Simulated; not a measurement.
`C#CBO` + NH₃ → `C#CBN` + H₂O  (ligand exchange at a B–O bond)

Gas-phase electronic energies from the program, PBE0-D4/def2-TZVP geometries. CCSD(T)/CBS adds triple-zeta CCSD(T) − MP2 to the extrapolated MP2 energy (def2 sets, frozen cores). This one scheme is used for every species. DFT in def2-TZVPP. One conformer a species, not always the lowest.

| level | ΔE (kJ/mol) |
| --- | --- |
| revPBE-D4 | -2.5 |
| r2SCANh-D4 | 0.2 |
| ωB97X-V | 1.2 |
| HF/CBS(def2) | 6.7 |

(1) What does CCSD(T)/CBS give? (Estimate.)

Largest T1 diagnostic among the species: 0.015.

Answers

(1) Computed: -1.9 kJ/mol. The listed levels differ from it by -0.6, 2.1, 3.1, 8.6 kJ/mol.

Leaving LDA and LC-ωPBE aside and taking each functional with its dispersion term where it has one, the values, not all of them listed here, spread over 8.6 kJ/mol, from PBE0-D4 to B97M-V. LDA lies −4.9 kJ/mol from PBE without D4. In def2-TZVPP, CCSD(T) changes the Hartree–Fock value by −6.0 kJ/mol (the triples alone add −0.3 kJ/mol) and MP2 changes it by −7.9 kJ/mol.

CCSD(T)/CBS has its own doubt, a few kJ/mol and more with outer-core shells, so smaller differences from it don't rank the levels.

Wall times of runs on species here (3 to 8 atoms): revPBE-D4/def2-TZVPP single point (4 runs), 0.2 to 1.4 s each; PBE0-D4/def2-TZVP vibrational analysis (4 runs), 0.8 to 76 s each. They ran on 2 threads of various AMD EPYC and Arm Neoverse processors (where recorded). Some hosts were shared with other jobs. The program was a development build.
